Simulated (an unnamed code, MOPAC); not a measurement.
Ge14H20 nanodot, neutral singlet in the gas phase. The geometry has D3d symmetry (within 0.05 Å) and had no frequency check at the DFT level, so a distortion to lower symmetry isn't ruled out.

Z-matrix (Å, degrees):
```
Ge
H 1 1.5617
Ge 1 2.4501 2 110.06
H 3 1.5573 1 109.91 2 59.32
H 3 1.5573 4 107.94 1 119.86
Ge 3 2.4488 4 109.84 5 119.73
H 6 1.5612 3 109.48 4 -59.28
Ge 6 2.4488 7 109.48 3 -119.99
H 8 1.5573 6 109.83 7 59.31
H 8 1.5573 9 107.95 6 119.74
Ge 6 2.4488 7 109.48 8 -120.02
H 11 1.5573 6 109.82 7 -59.31
H 11 1.5573 12 107.95 6 -119.74
Ge 8 2.4500 9 109.90 10 119.87
H 14 1.5617 8 110.06 9 -59.37
Ge 11 2.4500 12 109.90 13 -119.87
H 16 1.5617 11 110.05 12 59.37
Ge 1 2.4515 2 108.91 3 120.60
H 18 1.5617 1 108.91 2 -61.48
Ge 18 2.4500 19 110.05 1 -120.61
H 20 1.5573 18 109.90 19 -59.37
H 20 1.5573 21 107.95 18 -119.87
Ge 20 2.4488 21 109.82 22 -119.74
H 23 1.5612 20 109.48 21 59.31
Ge 23 2.4488 24 109.48 20 -120.02
H 25 1.5573 23 109.83 24 -59.31
H 25 1.5573 26 107.95 23 -119.74
Ge 23 2.4488 24 109.48 25 -119.99
H 28 1.5573 23 109.84 24 59.28
H 28 1.5573 29 107.94 23 119.73
Ge 25 2.4500 26 109.90 27 -119.87
H 31 1.5617 25 110.06 26 59.37
Ge 28 2.4501 29 109.91 30 119.86
H 33 1.5617 28 110.06 29 -59.32
```
Charge 0, multiplicity 1.

All levels are single points at this geometry (PBE-D3(BJ)/def2-SVP); Pople sets use spherical d functions. Orbital energies aren't observables, and empty levels follow the basis.

| level | HOMO (eV) | LUMO (eV) | gap (eV) | dipole (D) | vertical IE, Delta-SCF (eV) |
|---|---|---|---|---|---|
| PBE-D3(BJ)/def2-SVP in the unnamed code | -6.09 | -1.50 | 4.59 | 0.00 | 7.68 |
| PBE0-D3(BJ)/def2-SVP in the unnamed code | -7.04 | -0.83 | 6.22 | 0.00 | 8.16 |
| AM1 in MOPAC | -9.10 | -1.87 | 7.23 | 0.00 | – |
| PM3 in MOPAC | -10.50 | -4.08 | 6.43 | 0.00 | – |
| PM6 in MOPAC | -8.84 | -0.79 | 8.05 | 0.00 | – |
| PM7 in MOPAC | -9.54 | -3.90 | 5.64 | 0.00 | – |

The unnamed code is a quantum-chemistry and plane-wave program.
